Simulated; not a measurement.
U+, 91 electrons, occupied as [Hg] 5f3 6p5.75 7s2 6f0.25 (fractional occupations, a model configuration). All-electron calculation, scalar-relativistic Kohn-Sham, PBEsol, spin-unpolarised, spherical densities, point nucleus. Program: a radial shooting solver on a logarithmic mesh with Libxc functionals.

Local quantities along the radius. ELF = 1/(1 + alpha^2) is the electron localisation function; alpha = (tau - tau_W)/tau_unif compares the Pauli kinetic energy density with that of the uniform gas; 4 pi r^2 rho is in e/bohr; r v_xc is r times the local exchange-correlation potential (hartree bohr); -r V(r) is the screened charge that the Kohn-Sham potential presents (atomic units). tau is taken from the large components.

r (bohr)	ELF	alpha	4 pi r^2 rho	r v_xc	-r V(r)
0.0009263	1.000	0.02004	20.19	-0.1421	91.44
0.001096	1.000	0.02163	25.08	-0.1554	91.32
0.001307	0.999	0.02370	31.28	-0.1716	91.18
0.001558	0.999	0.02634	38.70	-0.1903	91.01
0.001858	0.999	0.02976	47.46	-0.2116	90.81
0.002216	0.999	0.03426	57.57	-0.2354	90.57
0.002642	0.998	0.04033	68.94	-0.2616	90.29
0.00315	0.998	0.04870	81.29	-0.2899	89.96
0.003756	0.996	0.06058	94.13	-0.3201	89.58
0.004444	0.994	0.07698	106.1	-0.3500	89.14
0.005299	0.990	0.1027	117.5	-0.3815	88.61
0.006319	0.980	0.1430	126.4	-0.4123	87.99
0.007534	0.959	0.2081	131.8	-0.4408	87.27
0.008984	0.909	0.3159	132.8	-0.4658	86.44
0.01071	0.804	0.4939	129.6	-0.4862	85.48
0.01277	0.628	0.7694	123.7	-0.5023	84.37
0.01523	0.444	1.119	118.2	-0.5167	83.10
0.01802	0.346	1.376	116.8	-0.5363	81.72
0.02149	0.352	1.357	122.9	-0.5771	80.09
0.02562	0.463	1.077	137.8	-0.6461	78.25
0.03055	0.619	0.7844	158.0	-0.7298	76.18
0.03643	0.724	0.6168	175.2	-0.8077	73.86
0.04344	0.739	0.5946	180.7	-0.8646	71.27
0.0518	0.646	0.7399	170.8	-0.8924	68.40
0.06177	0.463	1.077	153.1	-0.8972	65.25
0.07307	0.352	1.356	143.0	-0.9132	61.99
0.08714	0.418	1.179	150.0	-0.9972	58.35
0.1039	0.603	0.8122	167.5	-1.124	54.47
0.1239	0.705	0.6473	172.9	-1.215	50.38
0.1477	0.633	0.7608	152.0	-1.225	46.12
0.1762	0.397	1.233	119.8	-1.171	41.73
0.2101	0.314	1.480	106.0	-1.180	37.28
0.2505	0.517	0.9670	116.7	-1.338	32.90
0.2963	0.695	0.6628	125.0	-1.469	28.80
0.3534	0.693	0.6650	108.2	-1.487	24.76
0.4214	0.508	0.9849	74.54	-1.374	21.08
0.5024	0.317	1.468	49.40	-1.244	17.77
0.5991	0.419	1.179	40.75	-1.272	14.86
0.7144	0.623	0.7774	37.13	-1.341	12.26
0.8519	0.608	0.8033	29.67	-1.325	9.954
1.016	0.453	1.099	20.68	-1.239	7.982
1.202	0.382	1.271	14.64	-1.173	6.447
1.433	0.467	1.069	10.89	-1.155	5.187
1.709	0.549	0.9068	7.848	-1.122	4.201
2.038	0.466	1.071	4.963	-1.031	3.426
2.43	0.276	1.618	2.817	-0.9035	2.827
2.897	0.198	2.010	1.637	-0.8095	2.408
3.455	0.312	1.486	1.041	-0.7782	2.153
4.119	0.555	0.8963	0.6321	-0.7293	1.960
4.873	0.473	1.056	0.3230	-0.5954	1.746
5.811	0.045	4.595	0.1265	-0.4640	1.567
6.929	0.002	23.37	0.04845	-0.4014	1.474
8.262	0.001	36.40	0.02935	-0.2288	1.277
9.853	0.001	28.31	0.02752	-0.4170	1.446
11.75	0.001	27.19	0.02296	-0.4417	1.456
14.01	0.001	34.24	0.01353	-0.3239	1.329
16.71	0.000	54.71	0.005616	-0.2822	1.284
19.76	0.000	110.9	0.001646	-0.2263	1.227
23.56	0.000	323.9	0.0002763	-0.1404	1.140

On this mesh the ELF has minima near r = 0.018, 0.073, 0.21, 0.50, 1.2, 2.9 bohr, which separate the shells, and maxima near 0.043 (0.74), 0.12 (0.70), 0.30 (0.69), 0.71 (0.62), 1.7 (0.55), 4.1 (0.55).

Self-consistent cycle (total energy in hartree, residual of the potential): 1: -27965.75461, 1e+01; 2: -27971.77152, 7e+00; 3: -27972.09543, 1e+00; 4: -27971.74111, 1e-01; 5: -27971.75136, 1e-01; 6: -27971.75299, 6e-02; 7: -27971.75464, 2e-03; 8: -27971.75467, 8e-04; 9: -27971.75468, 5e-05; 10: -27971.75467, 7e-05; 11: -27971.75467, 3e-05; 12: -27971.75467, 8e-06; 13: -27971.75467, 1e-07; 14: -27971.75467, 1e-07; 15: -27971.75467, 9e-09.

Cost: the calculation behind this took 0.24 s of wall time on one thread (processor not recorded).
